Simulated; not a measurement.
Trial structure: CH6F2Si2 (intended: SMILES F[SiH](F)C[SiH3]), all coordinates scaled by 1.20.

```xyz
11

F      2.5022     0.2160    -1.3975
Si     1.6219     0.8470     0.3122
F      0.9122     2.7250     0.0557
C     -0.0619    -0.5323     0.8512
Si    -1.5902    -0.5510    -0.7886
H      2.8113     0.8461     1.6152
H     -0.6307    -0.1147     1.9799
H      0.4140    -1.7632     1.0251
H     -2.9061    -1.6403    -0.3476
H     -2.2295     1.0775    -1.0193
H     -0.8431    -1.1101    -2.2863
```
Charge 0, spin multiplicity 1.

### Question
Does this structure survive relaxation with PBE/def2-TZVP, restricted as run, and what comes out?

### Answer
After 9 energy evaluations the energy has fallen by 168.2 kcal/mol and the intended bonds are there. Against the start: Newly counted as bonds: F1–Si2 (2.02 → 1.61 Å), Si2–F3 (2.02 → 1.61 Å), Si2–H6 (1.76 → 1.49 Å), C4–H7 (1.33 → 1.10 Å), C4–H8 (1.33 → 1.10 Å), Si5–H9 (1.76 → 1.50 Å), Si5–H10 (1.76 → 1.49 Å), Si5–H11 (1.76 → 1.49 Å). The end point (Cs): minimum.

Final geometry:
```xyz
11

F      2.1301     0.2506    -1.0502
Si     1.3996     0.7079     0.3091
F      0.8841     2.2166     0.0886
C     -0.0413    -0.4026     0.6499
Si    -1.3868    -0.4841    -0.6816
H      2.4335     0.7447     1.3768
H     -0.5049    -0.0779     1.5969
H      0.3466    -1.4216     0.8187
H     -2.4663    -1.4221    -0.2431
H     -1.9828     0.8682    -0.8974
H     -0.8117    -0.9797    -1.9677
```

Bonds are judged by distance (1.2 times the sum of covalent radii, 1.32 for bridging hydrogen, 1.5 where pieces are held stiffly; atoms across a flat four-ring of two O, N, S or halogen bridges, and doubly bridged s-block atoms, are not joined).
